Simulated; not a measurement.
Ga(SbMe3)Me3 (C₆H₁₈GaSb). Charge 0, multiplicity 3. Geometry PBE-D4/def2-SVP, that of the neutral singlet; atoms count from 1.

```xyz
26

Ga   -1.627   -0.023   -0.846
Sb    0.902    0.017    0.487
C     2.708   -0.165   -0.713
C     1.485    1.759    1.654
C     1.365   -1.511    1.968
H     3.608   -0.142   -0.069
H     2.745    0.671   -1.437
H     2.673   -1.120   -1.273
H     1.476    2.651    0.998
H     0.752    1.909    2.470
H     2.496    1.620    2.083
H     0.619   -1.459    2.784
H     1.301   -2.507    1.489
H     2.381   -1.358    2.380
C    -1.342   -1.721   -1.881
H    -2.251   -1.943   -2.482
H    -1.169   -2.594   -1.218
H    -0.491   -1.643   -2.588
C    -1.436    1.724   -1.818
H    -2.334    1.894   -2.451
H    -0.555    1.735   -2.493
H    -1.356    2.584   -1.122
C    -2.799   -0.086    0.783
H    -2.655    0.799    1.437
H    -2.628   -1.000    1.387
H    -3.866   -0.092    0.471
```

In the def2 sets Sb takes a core potential; there is no spin–orbit coupling. At PBE0-D4/def2-TZVP a singlet of charge 0 lies 5.01 eV below the triplet at the same geometry.

(1) Estimate the Mulliken populations from the PBE0/def2-TZVP orbitals of the program.

(2) Where does the spin sit?

(3) And the Mayer bond orders between heavy atoms (over 0.3)?

Answers

(1) 
```json
{"atom": "Ga1", "charge (e)": "0.32", "spin (α − β)": "0.07"}
{"atom": "Sb2", "charge (e)": "0.26", "spin (α − β)": "1.47"}
{"atom": "C3", "charge (e)": "-0.45", "spin (α − β)": "0.12"}
{"atom": "C4", "charge (e)": "-0.54", "spin (α − β)": "0.00"}
{"atom": "C5", "charge (e)": "-0.48", "spin (α − β)": "0.08"}
{"atom": "H6", "charge (e)": "0.12", "spin (α − β)": "0.05"}
{"atom": "H7", "charge (e)": "0.15", "spin (α − β)": "0.00"}
{"atom": "H8", "charge (e)": "0.14", "spin (α − β)": "0.01"}
{"atom": "H9", "charge (e)": "0.16", "spin (α − β)": "0.00"}
{"atom": "H10", "charge (e)": "0.17", "spin (α − β)": "0.00"}
{"atom": "H11", "charge (e)": "0.15", "spin (α − β)": "0.02"}
{"atom": "H12", "charge (e)": "0.16", "spin (α − β)": "0.00"}
{"atom": "H13", "charge (e)": "0.14", "spin (α − β)": "0.01"}
{"atom": "H14", "charge (e)": "0.13", "spin (α − β)": "0.04"}
{"atom": "C15", "charge (e)": "-0.56", "spin (α − β)": "0.01"}
{"atom": "H16", "charge (e)": "0.14", "spin (α − β)": "0.01"}
{"atom": "H17", "charge (e)": "0.14", "spin (α − β)": "0.00"}
{"atom": "H18", "charge (e)": "0.14", "spin (α − β)": "0.00"}
{"atom": "C19", "charge (e)": "-0.54", "spin (α − β)": "0.01"}
{"atom": "H20", "charge (e)": "0.13", "spin (α − β)": "0.02"}
{"atom": "H21", "charge (e)": "0.14", "spin (α − β)": "0.01"}
{"atom": "H22", "charge (e)": "0.13", "spin (α − β)": "0.00"}
{"atom": "C23", "charge (e)": "-0.52", "spin (α − β)": "0.02"}
{"atom": "H24", "charge (e)": "0.13", "spin (α − β)": "0.00"}
{"atom": "H25", "charge (e)": "0.13", "spin (α − β)": "0.00"}
{"atom": "H26", "charge (e)": "0.13", "spin (α − β)": "0.03"}
```
Mulliken values depend strongly on the basis.

(2) Summed by element: Ga 0.07, Sb 1.47, C 0.25, H 0.21, of 2 unpaired in all. Largest on single atoms: Sb2 1.47, C3 0.12, C5 0.08.

(3) Ga1–Sb2 0.34 (2.86 Å); Ga1–C15 0.92 (2.01 Å); Ga1–C19 0.92 (2.01 Å); Ga1–C23 0.93 (2.01 Å); Sb2–C3 0.52 (2.18 Å); Sb2–C4 0.91 (2.18 Å); Sb2–C5 0.63 (2.18 Å).
